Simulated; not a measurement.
Reaction (ligand exchange at a B–O bond): `FBOCF` + `CC(=O)O` → `CC(=O)OBF` + `OCF`

Program: an electronic-structure code. Geometries: PBE0-D4/def2-TZVP. ΔE: electronic, gas phase. CBS: MP2 limit from def2 TZ/QZ plus the TZ coupled-cluster correction, frozen cores. Functionals use def2-TZVPP. Each species was taken in one conformer, which may not be the lowest.

```csv
species,r2SCAN0-D4 energy (Eh)
`FBOCF`,-339.71376
`CC(=O)O`,-229.03537
`CC(=O)OBF`,-353.80458
`OCF`,-214.93429
```

(1) Work out ΔE.

Largest T1 diagnostic among the species: 0.015.

## Answers

(1) ΔE = (-353.80458) + (-214.93429) − (-339.71376) − (-229.03537) = 0.01026 Eh = +26.9 kJ/mol. CCSD(T)/CBS gives +24.6 kJ/mol.

Leaving LDA and LC-ωPBE aside and taking each functional with its dispersion term where it has one, the values, not all of them listed here, spread over 2.8 kJ/mol, from BHLYP-D4 to B97M-V. At CCSD(T), def2-SVP lies +3.1 kJ/mol from the extrapolated value and def2-TZVPP +0.5 kJ/mol.

Wall-clock times of runs on species here: CCSD(T)/def2-TZVPP single point (4 runs), 7.5 s to 3.1 min each. They ran on 2 to 4 threads of Arm Neoverse N1 or Arm Neoverse V2 (where recorded). Some shared hosts; development build.
